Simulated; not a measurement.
A nudged elastic band was laid between two geometries of F4HOTa + H2 (9 atoms, charge 0, multiplicity 1).

These are results of RKS B3LYP-D4/def2-SVP, not measurements.

```
movable images  : 5
climbing image  : yes
spring          : 5.0 eV/Å²
optimiser       : quadratic models (default)
start path      : through a guess of the saddle point
force threshold : 0.05 eV/Å
iteration limit : 60
end points      : relaxed
```

Image 0:

```xyz
9
Properties=species:S:1:pos:R:3
Ta 0.001 0.291 0.028
O 1.869 0.302 0.194
H 2.496 0.390 0.923
F -0.250 0.674 1.873
F 0.051 -0.114 -1.819
F -0.806 1.934 -0.371
F -0.930 -1.312 0.317
H 1.160 -2.928 0.795
H 1.890 -2.730 0.714
```

Image 6:

```xyz
9
Properties=species:S:1:pos:R:3
Ta -0.204 -0.411 0.148
O 2.065 -0.304 0.380
H 2.453 0.575 0.520
F -0.287 -0.294 2.040
F 0.051 -0.790 -1.687
F 0.366 1.402 -0.031
F -2.049 -0.671 0.022
H 0.495 -2.018 0.432
H 2.590 -0.981 0.829
```

What changes between the two ends?

Bonds broken: H8–H9. Bonds formed: Ta1–H8, O2–H9. F4HOTa + H2 becomes F4H3OTa.

What energy profile does the band end with?

It converged. The highest image is number 4 of 0 to 6, 31.1 kcal/mol above the first end and 19.2 kcal/mol above the last; the last end lies 11.8 kcal/mol above the first. A vibrational analysis at the climbing image gives one clearly imaginary mode, 1243i cm⁻¹: a first-order saddle point. The orbitals stay closed-shell, which can raise the energy where a bond breaks towards radicals; this wasn't checked here.

| image | path coordinate (Å) | energy (kcal/mol) | H8–H9 (Å) | Ta1–H8 (Å) | O2–H9 (Å) |
| --- | --- | --- | --- | --- | --- |
| 0 | 0.00 | 0.0 | 0.76 | 3.51 | 3.08 |
| 1 | 0.79 | 0.9 | 0.76 | 3.04 | 2.74 |
| 2 | 1.57 | 1.5 | 0.76 | 2.71 | 2.75 |
| 3 | 2.36 | 5.9 | 0.77 | 2.36 | 2.03 |
| 4 | 3.15 | 31.1 | 1.05 | 1.97 | 1.23 |
| 5 | 3.99 | 15.2 | 1.85 | 1.80 | 0.97 |
| 6 | 4.84 | 11.8 | 2.37 | 1.78 | 0.97 |

What is the geometry of the highest image?


```xyz
9
Properties=species:S:1:pos:R:3
Ta -0.029 -0.246 0.115
O 2.068 -0.059 0.279
H 2.480 0.292 1.083
F -0.003 -0.150 2.006
F 0.290 -0.713 -1.678
F -0.295 1.590 -0.159
F -1.719 -1.043 0.134
H 0.949 -1.930 0.437
H 1.740 -1.235 0.435
```

What are the harmonic wavenumbers there?

1243i, 69, 139, 158, 192, 196, 213, 264, 447, 551, 594, 672, 692, 698, 712, 723, 1130, 1396, 1711, 1877, 3807 cm⁻¹.

Run time: 2.6 min on 4 threads of Arm Neoverse V1 (shared host), peak memory 0.3 GiB.
